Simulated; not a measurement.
Am4+, 91 electrons, occupied as [Hg] 5f5 6p5.5 6d0.5 (fractional occupations, a model configuration).

Calculated with a radial shooting solver on a logarithmic mesh with Libxc functionals: Dirac Kohn-Sham, PBE, spin-unpolarised, spherical densities, finite nucleus; open shells fill j = l - 1/2 first; Fermi nuclear charge, rms radius 5.9048 fm.

Energy parts (hartree):
total: -30492.8926
kinetic: 37957.3549
electron-nucleus: -79119.8869
Hartree: 11176.2213
exchange-correlation: -506.5819

Orbitals (lengths in bohr, moments of r in powers of bohr):
orbital  occ.  eigenvalue (hartree)      <r^2>
1s1/2       2             -4598.159  0.0002392
2s1/2       2             -870.7338   0.003502
2p1/2       2             -841.6764   0.002392
2p3/2       4             -676.5246   0.003553
3s1/2       2             -223.2968    0.02267
3p1/2       2             -209.8155    0.02028
3p3/2       4             -171.4435    0.02635
3d3/2       4             -149.9326    0.01969
3d5/2       6             -142.2883    0.02130
4s1/2       2             -59.16192     0.1044
4p1/2       2             -52.97750     0.1036
4p3/2       4             -42.81025     0.1303
4d3/2       4             -32.93127     0.1286
4d5/2       6             -31.08063     0.1370
4f5/2       6             -18.08009     0.1281
4f7/2       8             -17.58444     0.1321
5s1/2       2             -14.56387     0.4392
5p1/2       2             -12.09386     0.4729
5p3/2       4              -9.58872     0.5944
5d3/2       4              -5.94716     0.7357
5d5/2       6              -5.57117     0.7861
6s1/2       2              -3.39491      2.036
6p1/2       2              -2.64036      2.464
6p3/2     3.5              -2.18872      3.175
5f5/2       5              -1.68330      1.635
5f7/2       0              -1.63247      1.708
6d3/2     0.5              -1.28720      5.384
6d5/2       0              -1.24220      5.744
7s1/2       0              -1.18298      9.355
7p1/2       0              -0.97309      11.78
7p3/2       0              -0.87398      14.22
6f5/2       0              -0.58926      16.96
6f7/2       0              -0.58476      17.28

The highest occupied level is 6d3/2 at -35.027 eV. The configuration is held as typed, so some empty levels lie below it. The density falls to 0.001 e/bohr^3 at r = 3.44 bohr. The electron density at the nucleus is 7.883e+06 e/bohr^3.

The run behind this needed 0.3 s on one thread (processor not recorded).
